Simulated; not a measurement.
All-electron atom: C in [He] 2p2 3d2 (not the ground configuration).

Method: non-relativistic Kohn-Sham, exchange-only B88, spin-polarised, spherical densities, point nucleus; open shells are filled with parallel spins first; computed with a radial shooting solver on a logarithmic mesh with Libxc functionals.

Energy parts (eV):
part                 energy
total              -985.994
kinetic             985.994
electron-nucleus  -2232.714
Hartree             385.368
exchange           -124.642

Orbitals (lengths in bohr, moments of r in powers of bohr; <r^-3> diverges for s and p1/2):
[
 {"orbital": "1s up", "occ.": "1", "eigenvalue (eV)": "-295.6261", "<r^-3>": "-"},
 {"orbital": "1s down", "occ.": "1", "eigenvalue (eV)": "-294.1686", "<r^-3>": "-"},
 {"orbital": "2p up", "occ.": "2", "eigenvalue (eV)": "-21.4214", "<r^-3>": "2.790"},
 {"orbital": "3d up", "occ.": "2", "eigenvalue (eV)": "-1.0542", "<r^-3>": "0.02297"}
]

The highest occupied level is 3d up at -1.054 eV. The spin density at the nucleus is -0.5252 e/bohr^3 (1s -0.5252), a Fermi contact field of -27.5 T.

Timing: the run behind this took 0.06 s on one thread (processor not recorded).
